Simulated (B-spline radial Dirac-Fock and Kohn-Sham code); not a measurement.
The computed values come from an atomic code on a B-spline grid: relativistic Hartree-Fock (Dirac-Fock) wave functions, averaged over the configuration.

**Question.** This computed X-ray form factor belongs to an atom or ion in its tabulated ground configuration. Which?

```
sin θ/λ (Å⁻¹)      f₀
         0.11  48.735
         0.13  48.631
         0.35  46.416
         0.76  38.495
         0.92  34.834
         1.36  25.654
            2  17.618
         2.43  14.910
         4.35   7.665
```

**Answer.** Pa⁴²⁺, with 49 electrons in [Kr] 4d10 4f3. f₀ tends to the number of electrons as s goes to zero, which the first rows give only roughly, and the rate of fall reflects the nuclear charge, 91.
